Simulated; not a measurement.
A geometry optimisation was started from the structure below. [GeH3O3]+ (intended: bonds 3 Ge–O, 3 H–O), every atom displaced at random, sigma 0.10 A.

```xyz
7

O     -1.3823    -0.9028    -0.6576
Ge    -0.0175    -0.2493    -0.0788
O     -0.1488     1.5859     0.0588
O      1.0609    -1.2004     0.2528
H     -1.9135    -0.5638    -1.0351
H      0.4237     2.0784     0.6965
H      1.9775    -0.7480     0.7634
```
Charge +1, spin multiplicity 1.

**Question.** What does the optimisation end at, by PBE/def2-TZVP, restricted?

**Answer.** After 8 energy evaluations the energy has fallen by 475.2 kJ/mol and the intended bonds are there. The end point (Cs): minimum.

Final geometry:
Bonds (Å): O1–Ge2 1.714, O1–H5 0.982, Ge2–O3 1.729, Ge2–O4 1.721, O3–H6 0.981, O4–H7 0.980; angles (°): Ge2–O1–H5 114.6, O1–Ge2–O3 117.9, O1–Ge2–O4 111.7, O3–Ge2–O4 130.4, Ge2–O3–H6 117.1, Ge2–O4–H7 116.5.

Bonds are judged by distance (1.2 times the sum of covalent radii, 1.32 for bridging hydrogen, 1.5 where pieces are held stiffly; atoms across a flat four-ring of two O, N, S or halogen bridges, and doubly bridged s-block atoms, are not joined).
